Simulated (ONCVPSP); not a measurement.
**Building the ONCV potential for nickel (PBE, scalar-relativistic).**

```
Element                 : Ni
Generator               : ONCVPSP 4.0.1
Type                    : optimised norm-conserving Vanderbilt (ONCV)
Functional              : PBE
Relativity              : scalar-relativistic
Frozen core             : [Ar]
Valence charge          : 10
Reference configuration : 3d8 (charge +2)
Partial waves           : s scattering state at 0.02 Ha: rc 1.00 bohr, ncon 4, nbas 8, qcut 5.4 1/bohr, 3 projectors, debl 2.8 Ha; p scattering state at 0.02 Ha: rc 1.10 bohr, ncon 4, nbas 9, qcut 7.9 1/bohr, 3 projectors, debl 2.6 Ha; 3d: rc 1.00 bohr, ncon 4, nbas 9, qcut 13 1/bohr, 2 projectors, debl 2.1 Ha
Local potential         : polynomial inside 0.70 bohr (lpopt 4, dvloc0 6 Ha)
Core correction         : none
```

All-electron outer shells of the reference configuration (PBE, scalar-relativistic, ld1.x):

```
shell  level (eV)  outermost node (bohr)  outermost maximum (bohr)
   3d      -28.37                      –                      0.63
```

(1) Is a potential produced?

Answers

(1) No. ONCVPSP 4.0.1 stopped with "ERROR pspot: first pseudo wave function has node, program will stop": the optimised pseudo-wave of the first projector has a node, so the radial equation cannot be inverted for a potential. It happened in the s channel.

Cost: the ONCVPSP run behind this lasted 0.57 s of wall time on one thread (processor not recorded).
